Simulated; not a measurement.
Input (RI-MP2/def2-QZVPPD):
A basis named .json is the Basis Set Exchange file of that set.

Input:
```yaml
crystal:
  periodic: [false, false, false]
  atoms:
    - {symbol: Y, position_ang: [0.33261664, 0.04192866, -0.05416250]}
    - {symbol: F, position_ang: [-1.03360201, 1.11750172, -0.86898011]}
    - {symbol: F, position_ang: [-0.40773676, -1.29919258, 1.10368429]}
basis:
  gaussian:
    orbitals: def2-QZVPPD.json
    fitting: {mean_field: def2-universal-jkfit, correlation: def2-QZVPPD-RIFIT.json}
total_charge: 1
magnetization: {spin_polarized: false}
correlation: {method: mp2, electrons: outside_noble_gas}
```

End of the output:

```
integrals: 0.16 GiB planned
409 factors; integrals over basis functions are off by at most 1.4e0 eV
mean field: 0.42 GiB planned
mean field evaluation 1: about -6431.1465 eV, gradient 9.2e1 eV
mean field evaluation 2: about -6434.3456 eV, gradient 8.3e1 eV
mean field evaluation 4: about -6443.7146 eV, gradient 6.8e-1 eV
mean field evaluation 8: about -6443.7163 eV, gradient 2.5e-6 eV
mean field -6443.71629103 eV, -236.8022059877 hartree, gradient 2.5e-6 eV, S^2 0.000000; 0 other end points of the search recorded, 0 dependent functions left out
6 core orbitals not correlated, not the lowest: weight in the atoms' cores, before any rotation towards them, 0.654 or more for the frozen orbitals, at most 0.332 for the correlated occupied ones
566 factors; their error is unknown
reference -6443.71629103 eV, -236.8022059877 hartree; 8, 8 occupied and 199, 199 virtual orbitals, 566 factors
second order -16.79731523 eV of doubles, -0.00000000 eV of singles
Total energy: -6460.51360627 eV, -237.4194959370 hartree
```

The spin state was set by rule; other spins were not relaxed.
